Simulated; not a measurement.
Mc, configuration [Rn] 5f14 6d10 7s2 7p3 (a chosen configuration; the ground configuration is not known). Calculated with a radial shooting solver on a logarithmic mesh with Libxc functionals: Dirac Kohn-Sham, LDA (Slater exchange, Perdew-Wang correlation), spin-unpolarised, spherical densities, finite nucleus; open shells fill j = l - 1/2 first; Fermi nuclear charge, rms radius 6.1 fm (estimated from 0.836 A^(1/3) + 0.57 fm).

Normalised radial functions P(r) = r R(r) (large component), r in bohr:

| r | 6p3/2 | 6d3/2 | 7p3/2 |
|---|---|---|---|
| 0.0007114 | 0.0020 | 0.0001 | 0.0005 |
| 0.001159 | 0.0048 | 0.0002 | 0.0012 |
| 0.001903 | 0.0112 | 0.0005 | 0.0028 |
| 0.0031 | 0.0253 | 0.0013 | 0.0064 |
| 0.005051 | 0.0545 | 0.0038 | 0.0137 |
| 0.008228 | 0.1084 | 0.0110 | 0.0273 |
| 0.01351 | 0.1888 | 0.0317 | 0.0474 |
| 0.02201 | 0.2478 | 0.0825 | 0.0623 |
| 0.03586 | 0.1578 | 0.1781 | 0.0396 |
| 0.05841 | -0.1630 | 0.2612 | -0.0411 |
| 0.09592 | -0.3034 | 0.1120 | -0.0760 |
| 0.1563 | 0.2594 | -0.2882 | 0.0659 |
| 0.2546 | 0.2478 | -0.1478 | 0.0595 |
| 0.4147 | -0.6342 | 0.4932 | -0.1576 |
| 0.681 | 0.3453 | -0.0958 | 0.1090 |
| 1.109 | 1.1280 | -0.9514 | 0.1856 |
| 1.807 | 0.4344 | -0.6720 | -0.3068 |
| 2.944 | 0.0408 | -0.1774 | -0.5668 |
| 4.835 | 0.0006 | -0.0157 | -0.3891 |
| 7.876 | 0.0000 | -0.0003 | -0.1245 |
| 12.83 | 0.0000 | 0.0000 | -0.0142 |

6p3/2: eigenvalue -72.514 eV, 4 radial nodes at r = 0.0469, 0.130, 0.288, 0.612 bohr, <r> = 1.14 bohr, 90 % of the charge inside 1.62 bohr. 6d3/2: eigenvalue -22.720 eV, 3 radial nodes at r = 0.111, 0.282, 0.653 bohr, <r> = 1.42 bohr, 90 % of the charge inside 2.10 bohr. 7p3/2: eigenvalue -2.784 eV, 5 radial nodes at r = 0.0469, 0.130, 0.286, 0.596, 1.37 bohr, <r> = 3.78 bohr, 90 % of the charge inside 5.81 bohr.

The calculation behind this took 0.25 s of wall time on one thread (processor not recorded).
